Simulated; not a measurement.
The structure below was handed to an optimiser as a first guess. CH5NSi (intended: SMILES C=N[SiH3]), H4 moved onto N2.

```xyz
8

C      1.8116    -0.1257     0.2397
N      0.6337    -0.5071     0.5786
Si    -0.8194     0.1065    -0.2442
H      0.0690    -0.8886     1.4035
H      1.9655     0.5885    -0.5651
H     -0.8879     1.5679    -0.0950
H     -0.7571    -0.2379    -1.6726
H     -2.0155    -0.5037     0.3551
```
Charge 0, spin multiplicity 1.

Where does a relaxation with PBE/def2-TZVP, restricted take it?

After 11 energy evaluations the energy has fallen by 25.5 kcal/mol and it keeps the bonding that the shown geometry already has, which is not the intended one. The end point (Cs): minimum.

Final geometry:
Bond lengths (Å): C1–N2 1.325, C1–H5 1.126, N2–Si3 1.802, N2–H4 1.025, Si3–H6 1.489, Si3–H7 1.489, Si3–H8 1.497; angles (°): N2–C1–H5 106.1, C1–N2–Si3 125.0, C1–N2–H4 115.8, Si3–N2–H4 119.2, N2–Si3–H6 107.8, N2–Si3–H7 107.8, N2–Si3–H8 109.3, H6–Si3–H7 110.5, H6–Si3–H8 110.6, H7–Si3–H8 110.7.

Another start of this set ends 38.1 kcal/mol lower at this level (the intended structure, SMILES C=N[SiH3]; Cs). Bonds are judged by distance (1.2 times the sum of covalent radii, 1.32 for bridging hydrogen, 1.5 where pieces are held stiffly; atoms across a flat four-ring of two O, N, S or halogen bridges, and doubly bridged s-block atoms, are not joined).
